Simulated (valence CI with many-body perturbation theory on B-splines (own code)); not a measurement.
# Valence orbitals of Cm63+

Level of theory: relativistic CI+MBPT: five valence electrons over a frozen Dirac-Fock core [Ar] 3d10, a basis of 11 s, 11 p, 10 d, 8 f, 5 g, 2 h functions for each j, with the one-electron correlation potential Σ1 (screened to all orders), the two-electron term Σ2, the three-electron term Σ3, Breit, model QED; selected single and double excitations, second order for the rest, scaled by the run's own slope (own B-spline code, finite nucleus).

The last digits are not significant, and no measured levels were compared; by estimate large intervals hold to a few tenths of a per cent, small ones and those within an open d or f shell to about a per cent. Among the levels kept, up to 2000 cm⁻¹ of a level comes from second order outside the variational space, and about a tenth of that is noise between levels of different J, which matters for small intervals.

These are the spectroscopic orbitals of the CI (the correlating ones are not listed), shaped by the core and the other valence electrons. h is the expectation value of the core's Dirac-Fock operator, without the valence repulsion; Σ1 is computed up to l = 3 at one energy for each symmetry, that of its lowest orbital but kept below the first core excitation, so for empty shells it is not the orbital's own correlation shift; Breit and QED include the response of the core.

| Orbital | h (hartree) | Σ1 (cm⁻¹) | Breit (cm⁻¹) | QED (cm⁻¹) | ⟨r⟩ (bohr) |
| --- | --- | --- | --- | --- | --- |
| 4s1/2 | -191.54 | -17162 | 44426 | 33698 | 0.2709 |
| 5s1/2 | -115.36 | -6271 | 19913 | 15614 | 0.4526 |
| 6s1/2 | -77.045 | -3059 | 10391 | 8379 | 0.6824 |
| 7s1/2 | -55.083 | -1749 | 6187 | 5028 | 0.9585 |
| 8s1/2 | -41.33 | -1100 | 3984 | 3252 | 1.281 |
| 9s1/2 | -32.15 | -739 | 2716 | 2224 | 1.651 |
| 4p1/2 | -185.69 | -18831 | 69345 | 5001 | 0.2655 |
| 5p1/2 | -112.47 | -6929 | 31462 | 2337 | 0.4510 |
| 6p1/2 | -75.437 | -3424 | 16523 | 1273 | 0.6837 |
| 7p1/2 | -54.098 | -1971 | 9914 | 770 | 0.9629 |
| 8p1/2 | -40.684 | -1246 | 6416 | 500 | 1.289 |
| 9p1/2 | -31.704 | -840 | 4391 | 344 | 1.662 |
| 4p3/2 | -170.58 | -14345 | 34716 | 6332 | 0.2911 |
| 5p3/2 | -105.27 | -5776 | 16207 | 3021 | 0.4836 |
| 6p3/2 | -71.448 | -2969 | 10072 | 1671 | 0.7233 |
| 7p3/2 | -51.661 | -1748 | 6126 | 1022 | 1.010 |
| 8p3/2 | -39.087 | -1120 | 4003 | 670 | 1.343 |
| 9p3/2 | -30.602 | -763 | 2760 | 463 | 1.722 |
| 4d3/2 | -162.18 | -17429 | 30426 | -1063 | 0.2767 |
| 5d3/2 | -101.19 | -6750 | 14319 | -444 | 0.4750 |
| 6d3/2 | -69.172 | -3450 | 7900 | -231 | 0.7195 |
| 7d3/2 | -50.263 | -2026 | 4828 | -136 | 1.011 |
| 8d3/2 | -38.167 | -1298 | 3166 | -87.0 | 1.349 |
| 4d5/2 | -159.11 | -15728 | 19561 | 380 | 0.2834 |
| 5d5/2 | -99.681 | -6092 | 8849 | 240 | 0.4832 |
| 6d5/2 | -68.319 | -3116 | 4926 | 150 | 0.7292 |
| 7d5/2 | -49.733 | -1832 | 2982 | 98.3 | 1.022 |
| 8d5/2 | -37.816 | -1175 | 1945 | 67.2 | 1.362 |
| 4f5/2 | -150.42 | -16463 | 14134 | -1045 | 0.2525 |
| 5f5/2 | -95.761 | -5365 | 5944 | -490 | 0.4588 |
| 6f5/2 | -66.177 | -2686 | 3104 | -273 | 0.7100 |
| 7f5/2 | -48.429 | -1582 | 1851 | -168 | 1.008 |
| 4f7/2 | -149.47 | -15189 | 6788 | -385 | 0.2554 |
| 5f7/2 | -95.238 | -4983 | 2928 | -160 | 0.4622 |
| 6f7/2 | -65.868 | -2513 | 1586 | -84.5 | 0.7140 |
| 7f7/2 | -48.233 | -1488 | 959 | -50.4 | 1.012 |
| 5g7/2 | -93.058 |  | 783 | -137 | 0.4165 |
| 6g7/2 | -64.653 |  | 624 | -92.0 | 0.6711 |
| 7g7/2 | -47.485 |  | 431 | -62.0 | 0.9724 |
| 5g9/2 | -92.826 |  | 129 | 15.0 | 0.4182 |
| 6g9/2 | -64.516 |  | 105 | -2.8 | 0.6731 |
| 7g9/2 | -47.398 |  | 68.9 | -5.4 | 0.9746 |
| 6h9/2 | -64.238 |  |  |  | 0.6038 |
| 6h11/2 | -64.151 |  |  |  | 0.6051 |

Among the shells of the start configuration 4s2 4p3, Σ1 is largest in size for 4p1/2, where it is 0.046 % of h.

Lowest root of each symmetry, sizes in configuration state functions:

| J | Parity | Roots | Reference | Variational | Second order | Change by selected CI (cm⁻¹) | Change by second order (cm⁻¹) |
| --- | --- | --- | --- | --- | --- | --- | --- |
| 1/2 | even | 13 | 64 | 32000 | 1157092 | -16205 | -399 |
| 3/2 | even | 22 | 107 | 31985 | 2501358 | -16465 | -675 |
| 5/2 | even | 23 | 118 | 31994 | 3226812 | -16658 | -913 |
| 7/2 | even | 18 | 96 | 31991 | 3295898 | -15054 | -1514 |
| 9/2 | even | 12 | 67 | 32000 | 3145763 | -15054 | -1294 |
| 11/2 | even | 3 | 31 | 31996 | 2304671 | -27534 | -530 |
| 13/2 | even | 1 | 10 | 31996 | 1566731 | -37422 | -129 |
| 1/2 | odd | 16 | 79 | 32000 | 1020081 | -14822 | -370 |
| 3/2 | odd | 27 | 134 | 32000 | 2072784 | -14127 | -548 |
| 5/2 | odd | 26 | 151 | 31983 | 2508708 | -12849 | -1081 |
| 7/2 | odd | 21 | 140 | 31991 | 2612758 | -28611 | -1269 |
| 9/2 | odd | 11 | 105 | 32000 | 2292832 | -20941 | -913 |
| 11/2 | odd | 3 | 65 | 31998 | 1869912 | -25060 | -506 |

Time and hardware: a run of the calculation behind this took 5.5 min on one thread of Arm Neoverse V1. The host was shared, so the time is rough.
